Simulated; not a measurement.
The numbers below are computed, except where a source is named.
Trend from Rf to Hs: ionisation energy by Delta-SCF between NIST ground configurations, and size. Code: a radial shooting solver on a logarithmic mesh with Libxc functionals. Model: Dirac Kohn-Sham, LDA (Slater exchange, Perdew-Wang correlation), spin-unpolarised, spherical densities, point nucleus; open shells fill j = l - 1/2 first.

species      configuration  configuration of the ion  IE (eV)  NIST (eV)       kind  -e(HOMO) (eV)  outermost  <r> outermost (bohr)
Rf       [Rn] 5f14 6d2 7s2         [Rn] 5f14 6d1 7s2    6.247       6.02     theory  2.594 (6d3/2)      7s1/2                  3.29
Db       [Rn] 5f14 6d3 7s2         [Rn] 5f14 6d2 7s2    7.287        6.8     theory  3.405 (6d3/2)      7s1/2                  3.14
Sg       [Rn] 5f14 6d4 7s2         [Rn] 5f14 6d3 7s2    8.288        7.8  semi-emp.  4.191 (6d3/2)      7s1/2                  3.02
Bh       [Rn] 5f14 6d5 7s2         [Rn] 5f14 6d4 7s2    7.680        7.7  semi-emp.  3.616 (6d5/2)      7s1/2                  2.90
Hs       [Rn] 5f14 6d6 7s2         [Rn] 5f14 6d5 7s2    8.600        7.6  semi-emp.  4.340 (6d5/2)      7s1/2                  2.79

Reference values: NIST Atomic Spectra Database (exp. = measured, semi-emp. = semi-empirical, theory = theoretical value adopted there). Spin polarisation and multiplet splitting are left out, so open shells lie too high by an amount that depends on their filling.

Beside tabulated values, note that spin-unpolarised runs miss the spin-polarisation part of the exchange energy of open shells.

Time and hardware: 10 timed runs behind this took 0.3 to 0.34 s of wall time each (median 0.32 s), on one thread (processor not recorded).
